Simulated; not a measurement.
Reaction (formal exchange of groups at the Si–C bond): `C[SiH2]CF` + `C=[CH][AlH][F]` → `C[SiH2][AlH][F]` + `C=CCF`

Computed with an electronic-structure code on PBE0-D4/def2-TZVP structures; ΔE is electronic, products minus reactants. CBS: MP2 limit from def2 TZ/QZ plus the TZ coupled-cluster correction, frozen cores. This one scheme is used for every species. Functionals use def2-TZVPP. Each species was taken in one conformer, which may not be the lowest.

`C[SiH2]CF`:

Z-matrix (Å, degrees):
```
C
Si 1 1.866
H 1 1.092 2 111.1
H 1 1.093 2 111.0 3 -120.4
H 1 1.092 2 110.1 3 119.9
C 2 1.896 1 110.5 3 -177.3
H 2 1.488 1 110.8 3 -56.7
H 2 1.491 1 111.4 3 64.3
F 6 1.395 2 110.1 1 56.9
H 6 1.096 2 111.3 1 -62.7
H 6 1.095 2 111.7 1 177.0
```

`C=[CH][AlH][F]`:

Z-matrix (Å, degrees):
```
C
C 1 1.336
H 1 1.089 2 121.9
H 1 1.089 2 123.0 3 -180.0
Al 2 1.926 1 117.9 3 0.0
H 2 1.089 1 117.5 3 -180.0
F 5 1.652 2 120.4 1 179.9
H 5 1.578 2 121.7 1 -0.1
```

`C[SiH2][AlH][F]`:

Cartesian coordinates in Å:
```
C 0.966 0.989 -0.874
Si -0.623 0.062 -0.473
Al -0.469 -1.263 1.585
F -1.791 -2.166 2.007
H 0.852 1.568 -1.793
H 1.799 0.296 -1.011
H 1.231 1.678 -0.069
H -0.978 -0.841 -1.608
H -1.749 1.034 -0.341
H 0.762 -1.358 2.580
```

`C=CCF`:

Cartesian coordinates in Å:
```
C -0.696 1.044 -0.575
C -0.303 0.258 0.414
C 0.639 -0.883 0.270
F 1.067 -1.037 -1.030
H -1.387 1.860 -0.401
H -0.339 0.893 -1.586
H -0.667 0.417 1.427
H 1.524 -0.734 0.901
H 0.161 -1.820 0.580
```

(1) Is it downhill or uphill in electronic energy at CCSD(T)/CBS, and by how much? (Estimate.)

(2) What do these levels give: PBE-D4, revPBE-D4, BLYP-D4, B2PLYP, r2SCAN0, HF/def2-SVP? (Estimate.)

Largest T1 diagnostic among the species: 0.012.

## Answers

(1) Computed: Uphill: ΔE = +16.7 kJ/mol.

(2) The program gave: PBE-D4 3.6, revPBE-D4 6.1, BLYP-D4 17.4, B2PLYP 18.6, r2SCAN0 11.9, HF/def2-SVP 8.2 kJ/mol.

Leaving LDA and LC-ωPBE aside and taking each functional with its dispersion term where it has one, the values, not all of them listed here, spread over 19.5 kJ/mol, from PBE-D4 to ωB97M-V. LDA lies −6.0 kJ/mol from PBE without D4. At CCSD(T), def2-SVP lies −14.5 kJ/mol from the extrapolated value and def2-TZVPP −1.4 kJ/mol.

Wall times of runs on species here (8 to 11 atoms): revPBE-D4/def2-TZVPP single point (4 runs), 1.1 to 2.9 s each; PBE-D4/def2-TZVPP single point (4 runs), 1.4 to 3.6 s each; LC-wPBE/def2-TZVPP single point (3 runs), 2.4 to 3.7 s each; B97M-V/def2-TZVPP single point (4 runs), 3.9 to 13 s each; PBE0-D4/def2-TZVP relaxation (4 runs), 15 to 28 s each; PBE0-D4/def2-TZVP vibrational analysis (4 runs), 58 s to 3.1 min each. They ran on 2 threads of AMD EPYC 7R13 or Arm Neoverse V1 (where recorded). Some hosts were shared with other jobs. The program was a development build.
